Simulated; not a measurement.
The uranium ion U83+, 9 electrons, occupied as [He] 2s2 2p5. Method: scalar-relativistic Kohn-Sham, PBE, spin-polarised, spherical densities, finite nucleus; open shells are filled with parallel spins first (spin-orbit coupling, left out, can overturn this in heavy ions); Fermi nuclear charge, rms radius 5.8571 fm; computed with a radial shooting solver on a logarithmic mesh with Libxc functionals.

Normalised radial functions P(r) = r R(r), r in bohr:

```
   r/bohr * 1s up, o 2s up, + 2p down (the largest magnitude, 7.51, reaches the edge; | marks zero, & curves that meet)
0.0006021                             +  o    *
0.0007237                             +  o     *
0.0008699                             +   o     *
 0.001054                             +   o      *
 0.001267                             +    o       *
 0.001523                             +     o       *
 0.001831                             +     o         *
 0.002218                             |+     o          *
 0.002666                             |+     o           *
 0.003205                             |+      o            *
 0.003883                             |+      o              *
 0.004668                             | +      o               *
  0.00561                             | +      o                *
 0.006798                             |  +    o                  *
 0.008171                             |   +   o                  *
 0.009822                             |    + o                   *
  0.01181                             |    o+                  *
  0.01431                             | o     +              *
   0.0172                            o|        +           *
  0.02067                         o   |          +     *
  0.02504                     o       |            &
   0.0301                  o          |         *   +
  0.03618               o             |     *        +
  0.04384             o               |   *          +
   0.0527             o               | *           +
  0.06335               o             |*          +
  0.07614                  o          *         +
  0.09226                     o       *      +
   0.1109                        o    *   +
   0.1333                           o * +
   0.1615                            o*+
   0.1942                             &
```

1s up: eigenvalue -125059 eV, 0 radial nodes, <r> = 0.0136 bohr, 90 % of the charge inside 0.0253 bohr. 2s up: eigenvalue -30156 eV, 1 radial node at r = 0.0167 bohr, <r> = 0.0564 bohr, 90 % of the charge inside 0.0878 bohr. 2p down: eigenvalue -26527 eV, 0 radial nodes, <r> = 0.0522 bohr, 90 % of the charge inside 0.0851 bohr.

Time and hardware: the calculation behind this needed 0.08 s on one thread (processor not recorded).
